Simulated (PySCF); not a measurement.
Ga(H)3(SH2) (GaH5S), SMILES S.[GaH3] (of its parts, which are bonded in the computed structure), neutral, multiplicity 1. Atoms are numbered in the order given.

```xyz
7

Ga    -0.9206    -0.0039     0.0000
H     -1.0784     0.7750     1.3592
H     -1.0784     0.7750    -1.3592
H     -1.0427    -1.5751     0.0000
S      1.7396     0.1083     0.0000
H      1.9517    -0.7935     0.9737
H      1.9517    -0.7935    -0.9737
```
Charge 0, spin multiplicity 1.

Geometry optimised at B3LYP-D3(BJ)/def2-TZVP.

The numbers are results of TDA-B3LYP/def2-SVPD (PySCF), not measurements.

Vertical excitations. Isolated molecule, no solvent. State labels are in the subgroup Cs.

Give excitation energies, oscillator strengths and character. (The exact figures need the calculation; the answer reports its results.)


```tsv
state	symmetry	energy (eV)	λ (nm)	f	main pairs
S1	A'	5.89	210	0.002	HOMO→LUMO 96 %
S2	A"	5.96	208	0.003	HOMO−1→LUMO 95 %
S3	A"	6.26	198	0.000	HOMO→LUMO+1 98 %
S4	A'	6.34	196	0.008	HOMO−1→LUMO+1 97 %
S5	A'	6.47	192	0.033	HOMO→LUMO+2 94 %
S6	A"	6.51	190	0.035	HOMO−1→LUMO+2 92 %
S7	A"	6.64	187	0.003	HOMO−2→LUMO+1 95 %
S8	A'	6.77	183	0.138	HOMO−2→LUMO 92 %
S9	A'	7.68	161	0.083	HOMO→LUMO+3 89 %
S10	A"	7.73	160	0.105	HOMO−1→LUMO+3 87 %
T1	A'	5.61	221	0	HOMO→LUMO 80 %, HOMO→LUMO+2 16 %
T2	A"	5.66	219	0	HOMO−1→LUMO 78 %, HOMO−1→LUMO+2 17 %
T3	A"	6.07	204	0	HOMO−2→LUMO+1 53 %, HOMO→LUMO+1 45 %
T4	A'	6.19	200	0	HOMO→LUMO+2 63 %, HOMO−2→LUMO 19 %, HOMO→LUMO 12 %
```
Triplets are in the Tamm–Dancoff approximation.
